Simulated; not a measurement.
All-electron atom: Rg V in [Xe] 4f14 5d10 5f14 6s1 6p6 6d8 (not the ground configuration).

Method: scalar-relativistic Kohn-Sham, LDA (Slater exchange, Perdew-Wang correlation), spin-polarised, spherical densities, finite nucleus; open shells are filled with parallel spins first (spin-orbit coupling, left out, can overturn this in heavy ions); Fermi nuclear charge, rms radius 6.05 fm (estimated from 0.836 A^(1/3) + 0.57 fm); computed with a radial shooting solver on a logarithmic mesh with Libxc functionals.

Energy parts (eV):
total: -1244948.11
kinetic: 1633639.72
electron-nucleus: -3300693.49
Hartree: 439728.43
exchange-correlation: -17622.77

Orbitals (lengths in bohr, moments of r in powers of bohr; <r^-3> diverges for s and p1/2):
| orbital | occ. | eigenvalue (eV) | <1/r> | <r^4> | <r^-3> | <r^2> |
|---|---|---|---|---|---|---|
| 1s up | 1 | -187400.5 | 182.5 | 6.610e-08 | - | 0.0001454 |
| 1s down | 1 | -187400.3 | 182.5 | 6.610e-08 | - | 0.0001454 |
| 2s up | 1 | -38014.33 | 43.11 | 8.096e-06 | - | 0.002116 |
| 2s down | 1 | -38014.13 | 43.11 | 8.096e-06 | - | 0.002116 |
| 2p up | 3 | -28781.39 | 30.98 | 9.648e-06 | 111100 | 0.002182 |
| 2p down | 3 | -28781.22 | 30.98 | 9.648e-06 | 111100 | 0.002182 |
| 3s up | 1 | -10194.45 | 15.40 | 0.0002880 | - | 0.01376 |
| 3s down | 1 | -10194.31 | 15.40 | 0.0002880 | - | 0.01376 |
| 3p up | 3 | -7727.982 | 12.12 | 0.0004216 | 29110 | 0.01640 |
| 3p down | 3 | -7727.847 | 12.12 | 0.0004216 | 29110 | 0.01640 |
| 3d up | 5 | -6197.413 | 10.92 | 0.0003395 | 2591 | 0.01400 |
| 3d down | 5 | -6197.258 | 10.92 | 0.0003395 | 2591 | 0.01400 |
| 4s up | 1 | -2927.284 | 6.738 | 0.005390 | - | 0.06151 |
| 4s down | 1 | -2927.083 | 6.738 | 0.005389 | - | 0.06151 |
| 4p up | 3 | -2128.791 | 5.499 | 0.008678 | 8413 | 0.07754 |
| 4p down | 3 | -2128.578 | 5.499 | 0.008677 | 8413 | 0.07754 |
| 4d up | 5 | -1546.677 | 4.922 | 0.01056 | 705.3 | 0.08363 |
| 4d down | 5 | -1546.445 | 4.922 | 0.01056 | 705.3 | 0.08363 |
| 4f up | 7 | -1001.549 | 4.565 | 0.009664 | 165.5 | 0.07580 |
| 4f down | 7 | -1001.329 | 4.565 | 0.009662 | 165.5 | 0.07579 |
| 5s up | 1 | -786.8061 | 3.193 | 0.07835 | - | 0.2377 |
| 5s down | 1 | -786.4168 | 3.193 | 0.07831 | - | 0.2377 |
| 5p up | 3 | -520.9525 | 2.616 | 0.1428 | 2397 | 0.3186 |
| 5p down | 3 | -520.5127 | 2.617 | 0.1425 | 2398 | 0.3184 |
| 5d up | 5 | -309.8890 | 2.231 | 0.2469 | 176.5 | 0.4107 |
| 5d down | 5 | -309.3125 | 2.232 | 0.2458 | 176.8 | 0.4099 |
| 6s up | 1 | -178.7467 | 1.448 | 1.370 | - | 0.9907 |
| 6s down | 0 | -177.2962 | 1.451 | 1.364 | - | 0.9884 |
| 5f up | 7 | -116.5344 | 1.789 | 0.6223 | 29.64 | 0.6108 |
| 5f down | 7 | -115.6696 | 1.794 | 0.6147 | 29.81 | 0.6074 |
| 6p up | 3 | -107.1574 | 1.125 | 3.340 | 486.9 | 1.528 |
| 6p down | 3 | -105.5087 | 1.125 | 3.350 | 487.6 | 1.529 |
| 6d up | 5 | -52.7440 | 0.8158 | 11.75 | 23.75 | 2.783 |
| 6d down | 3 | -51.2484 | 0.8108 | 12.17 | 23.38 | 2.823 |

The highest occupied level is 6d down at -51.248 eV. The configuration is held as typed, so some empty levels lie below it. The electron density at the nucleus is 3.677e+07 e/bohr^3 (large components only).

The calculation behind this took 0.44 s of wall time on one thread (processor not recorded).
